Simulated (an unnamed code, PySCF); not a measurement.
Spin states of C4O4Os (SMILES [O+]#[C-]->[Os](<-[C-]#[O+])(<-[C-]#[O+])<-[C-]#[O+]), each relaxed with B3LYP-D3(BJ)/def2-TZVP.
State 1 (charge 0, multiplicity 1):
```xyz
9

Os    -0.010    -0.015    -0.026
O      1.103     1.877    -2.184
C      0.575     1.198    -1.433
O      0.884    -1.780     2.331
C      0.434    -1.163     1.482
O     -0.697    -2.330    -1.934
C     -0.320    -1.501    -1.245
O     -1.339     2.173     1.681
C     -0.734     1.407     1.089
```
State 2 (charge 0, multiplicity 3):
```xyz
9

Os    -0.01160    -0.01482    -0.02657
O      0.21389     1.94965    -2.43409
C      0.12643     1.22902    -1.55172
O     -0.04531    -1.96857     2.39997
C     -0.03773    -1.25240     1.50971
O      0.22148    -2.43456    -1.97510
C      0.14070    -1.54697    -1.26013
O     -0.43675     2.39394     1.90302
C     -0.27615     1.51094     1.19589
```

| level | energy of the multiplicity-3 state less that of the multiplicity-1 state (kcal/mol) | cost |
|---|---|---|
| SVWN5/def2-TZVPP | 35.62 | ×0.8 |
| PBE/def2-TZVPP | 30.42 | ×1 |
| PBE-D3(BJ)/def2-TZVPP | 30.41 | ×1 |
| PBE-D4/def2-TZVPP | 30.40 | ×1 |
| BLYP-D3(BJ)/def2-TZVPP | 31.31 | ×1 |
| r2SCAN-D3(BJ)/def2-TZVPP | 25.32 | ×1 |
| r2SCAN-D4/def2-TZVPP | 25.32 | ×1 |
| B97M-V/def2-TZVPP | 25.68 | ×2 |
| r2SCANh/def2-TZVPP | 23.13 | ×2 |
| B3LYP-D3(BJ)/def2-TZVPP | 26.37 | ×1 |
| PBE0-D3(BJ)/def2-TZVPP | 23.70 | ×2 |
| PBE0-D4/def2-TZVPP | 23.69 | ×2 |
| BHLYP/def2-TZVPP | 18.07 | ×2 |
| BHLYP-D4/def2-TZVPP | 18.05 | ×2 |
| CAM-B3LYP/def2-TZVPP | 21.82 | ×2 |
| CAM-B3LYP-D3(BJ)/def2-TZVPP | 21.82 | ×2 |
| CAM-B3LYP-D4/def2-TZVPP | 21.81 | ×2 |
| wB97M-V/def2-TZVPP | 21.32 | ×4 |
| B2PLYP-D4/def2-TZVPP | 31.48 | ×3 |
| CCSD(T)/def2-SVP | 28.91 | ×30 |

The rows run from 18.05 (BHLYP-D4/def2-TZVPP) to 35.62 kcal/mol (SVWN5/def2-TZVPP). The dispersion term adds -0.02 in PBE-D3(BJ), -0.03 in PBE-D4, -0.02 in BHLYP-D4. The 7 functionals in def2-TZVPP without D3 or D4 span 17.55, from BHLYP to SVWN5.

Singlets are restricted, other states unrestricted; no spin–orbit coupling, no relativity up to Kr; see below for the cores. The largest T1 diagnostic is 0.023.

Correlated levels freeze the inner cores; with def2 sets outer-core shells near the valence are correlated too.

The values were computed with the unnamed code (Gaussian basis) for Hartree–Fock, density functionals and correlated methods; PySCF for the dispersion terms. Values without a source in brackets are computed. In def2 rows elements past Kr take small-core potentials, without spin–orbit coupling.

Costs are rough ratios of core time to PBE/def2-TZVPP (about 50 s over the structures, on one shared machine); a dash marks a level with no comparable run of its own.

The unnamed code is a first-principles code.
